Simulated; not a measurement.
Results of a calculation; reference values are marked as such.
Question: The mean radii <r> (bohr) of the occupied orbitals of an atom or ion are listed with their occupations. Code: a radial shooting solver on a logarithmic mesh with Libxc functionals. Model: Dirac Kohn-Sham, BLYP, spin-unpolarised, spherical densities, finite nucleus; Fermi nuclear charge, rms radius of each element as measured or else 0.836 A^(1/3) + 0.57 fm.

orbital  occ.      <r>
1s1/2       2  0.01434
2s1/2       2  0.05946
2p1/2       2  0.04832
2p3/2       4  0.05814
3s1/2       2   0.1547
3p1/2       2   0.1455
3p3/2       4   0.1632
3d3/2       4   0.1410
3d5/2       6   0.1463
4s1/2       2   0.3376
4p1/2       2   0.3365
4p3/2       4   0.3724
4d3/2       4   0.3710
4d5/2       6   0.3820
4f5/2       6   0.3761
4f7/2       8   0.3817
5s1/2       2   0.7149
5p1/2       2   0.7477
5p3/2       4   0.8279
5d3/2       4   0.9445
5d5/2       6   0.9740
6s1/2       2    1.592
6p1/2       2    1.779
6p3/2       4    1.990

Name the element and its charge. Open shells, if any, fill j = l - 1/2 first.

Answer: Z = 89, actinium, charge +3: Ac3+ in [Rn]. The 1s radius gives Z: for a bare nucleus <r> = (2 gamma + 1)/(2Z) with gamma = sqrt(1 - (Z/c)^2), 0.01416 bohr for Z = 89, and screening makes it slightly larger (0.01434 here). The occupations add up to 86, and the charge is Z minus that.

The calculation behind this needed 0.13 s of wall time on one thread (processor not recorded).
